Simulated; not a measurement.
Results of a calculation; reference values are marked as such.
Po VIII, configuration [Xe] 4f14 5d9. Code: a radial shooting solver on a logarithmic mesh with Libxc functionals. Model: non-relativistic Kohn-Sham, LDA (Slater exchange, Perdew-Wang correlation), spin-unpolarised, spherical densities, point nucleus; relativity is left out, which matters for an element this heavy.

Normalised radial functions P(r) = r R(r), r in bohr:

```
   r/bohr * 4d, o 4f, + 5p (the largest magnitude, 1.74, reaches the edge; | marks zero, & curves that meet)
 0.002731                             &
 0.003585                             &
 0.004743                             &
 0.006225                             &+
 0.008237                             &+
  0.01081                             & +
  0.01431                             o*+
  0.01878                             o* +
  0.02484                             o * +
  0.03261                             o   *+
  0.04315                             o    +*
  0.05664                             |o +      *
  0.07494                             +  o          *
  0.09836                        +    |    o          *
   0.1301                      +      |        o    *
   0.1708                        +    |    *         o
    0.226                   *         |  +                 o
   0.2967      *                      |         +              o
   0.3925  *                          |       +               o
   0.5152        *                  + |                  o
   0.6817              +   *          |           o
   0.8948          +              *   |     o
    1.184               +            *| o
    1.554                      +      &
    2.056                           + &
    2.699                             &
    3.571                             &
```

4d: eigenvalue -556.10 eV, 1 radial node at r = 0.188 bohr, <r> = 0.417 bohr, 90 % of the charge inside 0.618 bohr. 4f: eigenvalue -284.84 eV, 0 radial nodes, <r> = 0.420 bohr, 90 % of the charge inside 0.659 bohr. 5p: eigenvalue -185.51 eV, 3 radial nodes at r = 0.0729, 0.205, 0.490 bohr, <r> = 0.947 bohr, 90 % of the charge inside 1.35 bohr.

The calculation behind this took 0.1 s (wall time) on one thread (processor not recorded).
